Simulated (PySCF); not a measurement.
Someone meant to run PySCF with TPSS/cc-pVDZ on C2H2F, doublet, at a GFN2-xTB geometry.

Input for PySCF:
```python
from pyscf import gto, scf, dft

mol = gto.M(
    atom='''
C     0.012696    0.411719   -0.011371
C     1.198734   -0.111003   -0.027853
F    -1.191043   -0.126046    0.034014
H     1.379855   -1.185187   -0.003696
H     2.070948    0.515299   -0.067086
''',
    basis='cc-pvdz',
    charge=0,
    spin=1,
    verbose=4,
)

mf = dft.UKS(mol)
mf.xc = 'tpss,lyp'
mf.kernel()
```

It wrote (shortened):

```
PySCF version 2.14.0

[INPUT] verbose = 4
[INPUT] num. atoms = 5
[INPUT] num. electrons = 23
[INPUT] charge = 0
[INPUT] spin (= nelec alpha-beta = 2S) = 1
[INPUT] symmetry False subgroup None
[INPUT] Mole.unit = angstrom
[INPUT] Symbol           X                Y                Z      unit          X                Y                Z       unit  Magmom
[INPUT]  1 C      0.012696000000   0.411719000000  -0.011371000000 AA    0.023991962877   0.778036150280  -0.021488075762 Bohr   0.0
[INPUT]  2 C      1.198734000000  -0.111003000000  -0.027853000000 AA    2.265278956204  -0.209765269005  -0.052634541748 Bohr   0.0
[INPUT]  3 F     -1.191043000000  -0.126046000000   0.034014000000 AA   -2.250745072580  -0.238192419097   0.064277144401 Bohr   0.0
[INPUT]  4 H      1.379855000000  -1.185187000000  -0.003696000000 AA    2.607548041612  -2.239678836395  -0.006984427756 Bohr   0.0
[INPUT]  5 H      2.070948000000   0.515299000000  -0.067086000000 AA    3.913524538216   0.973773982262  -0.126774166793 Bohr   0.0

nuclear repulsion = 60.663639221753
number of shells = 21
number of NR pGTOs = 92
number of NR cGTOs = 52
basis = cc-pvdz
ecp = {}

******** <class 'pyscf.dft.uks.UKS'> ********
method = UKS
initial guess = minao
damping factor = 0
level_shift factor = 0
DIIS = <class 'pyscf.scf.diis.CDIIS'>
diis_start_cycle = 1
diis_space = 8
diis_damp = 0
SCF conv_tol = 1e-09
SCF conv_tol_grad = None
SCF max_cycles = 50
direct_scf = True
direct_scf_tol = 1e-13
number electrons alpha = 12  beta = 11
XC library pyscf.dft.libxc version 7.1.2
    S. Lehtola, C. Steigemann, M. J. T. Oliveira, and M. A. L. Marques,  SoftwareX 7, 1–5 (2018)
XC functionals = tpss,lyp
    J. Tao, J. P. Perdew, V. N. Staroverov, and G. E. Scuseria,  Phys. Rev. Lett. 91, 146401 (2003)
    J. P. Perdew, J. Tao, V. N. Staroverov, and G. E. Scuseria,  J. Chem. Phys. 120, 6898 (2004)
    C. Lee, W. Yang, and R. G. Parr,  Phys. Rev. B 37, 785 (1988)
    B. Miehlich, A. Savin, H. Stoll, and H. Preuss,  Chem. Phys. Lett. 157, 200 (1989)
radial grids:
    Treutler-Ahlrichs [JCP 102, 346 (1995); DOI:10.1063/1.469408] (M4) radial grids

becke partition: Becke, JCP 88, 2547 (1988); DOI:10.1063/1.454033
pruning grids: <function nwchem_prune>
grids dens level: 3
symmetrized grids: False
atomic radii adjust function: <function treutler_atomic_radii_adjust>
small_rho_cutoff = 0
Set gradient conv threshold to 3.16228e-05
tot grids = 62120
init E= -177.478975873277

cycle= 1 E= -177.14429823776  delta_E= 0.335  |g|= 0.365  |ddm|= 1.63
cycle= 2 E= -177.006944485212  delta_E= 0.137  |g|= 0.649  |ddm|= 0.698
cycle= 3 E= -177.194383311283  delta_E= -0.187  |g|= 0.101  |ddm|= 0.515
cycle= 4 E= -177.200404798515  delta_E= -0.00602  |g|= 0.0252  |ddm|= 0.126
cycle= 5 E= -177.200546471048  delta_E= -0.000142  |g|= 0.0203  |ddm|= 0.0374
cycle= 6 E= -177.200727961353  delta_E= -0.000181  |g|= 0.00376  |ddm|= 0.018
cycle= 7 E= -177.200737861052  delta_E= -9.9e-06  |g|= 0.000829  |ddm|= 0.00427
cycle= 8 E= -177.200739906963  delta_E= -2.05e-06  |g|= 0.000319  |ddm|= 0.00303
cycle= 9 E= -177.200740140517  delta_E= -2.34e-07  |g|= 8.15e-05  |ddm|= 0.00111
cycle= 10 E= -177.20074015153  delta_E= -1.1e-08  |g|= 1.83e-05  |ddm|= 0.000261
cycle= 11 E= -177.200740151751  delta_E= -2.21e-10  |g|= 5.05e-06  |ddm|= 3.09e-05
Extra cycle  E= -177.200740151744  delta_E= 7.53e-12  |g|= 7.75e-06  |ddm|= 1.2e-05
converged SCF energy = -177.200740151744  <S^2> = 0.75642351  2S+1 = 2.0064132
```

**Question.** Why isn't this the intended calculation, and what should change?

**Answer.** The correlation part of another functional was typed. The run ends without an error, but with the wrong result: -177.20074 Eh against -177.17164 Eh for the correct input (-18.26 kcal/mol). Signs: functional in use tpss,lyp in place of tpss. Mend: 'tpss'.
```diff
 mf = dft.UKS(mol)
-mf.xc = 'tpss,lyp'
+mf.xc = 'tpss'
 mf.kernel()
```
